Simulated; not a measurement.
Rf II, configuration [Rn] 5f14 7s2 7p1 (not the ground configuration). Calculated with a radial shooting solver on a logarithmic mesh with Libxc functionals: scalar-relativistic Kohn-Sham, PBE, spin-polarised, spherical densities, finite nucleus; open shells are filled with parallel spins first (spin-orbit coupling, left out, can overturn this in heavy ions); Fermi nuclear charge, rms radius 5.95 fm (estimated from 0.836 A^(1/3) + 0.57 fm).

Unscreened Slater integrals over Kohn-Sham orbitals (cm^-1). They are taken over the spin-up orbitals.

integral,value
"F0(7p,7p)",49018
"F2(7p,7p)",27113
"F0(7p,7s)",55284
"G1(7p,7s)",29765
"F0(7p,5f)",63391
"F2(7p,5f)",9114.4
"G2(7p,5f)",2292.4
"G4(7p,5f)",2039.1
"F0(7p,6p)",61558
"F2(7p,6p)",14314
"G0(7p,6p)",2459.6
"G2(7p,6p)",3402.2
"F0(7s,7s)",66908
"F0(7s,5f)",84914
"G3(7s,5f)",4125.3
"F0(7s,6p)",81382
"G1(7s,6p)",9088.3
"F0(5f,5f)",213080
"F2(5f,5f)",106270
"F4(5f,5f)",69737
"F6(5f,5f)",51363
"F0(5f,6p)",158430
"F2(5f,6p)",66383
"G2(5f,6p)",38916
"G4(5f,6p)",29368
"F0(6p,6p)",136940
"F2(6p,6p)",74916

Derived for the open shells (J is the average intra-shell exchange parameter used in DFT+U). 7p: J = F2/5 = 5423 cm^-1.

Run time: the run behind this took 0.28 s (wall time) on one thread (processor not recorded).
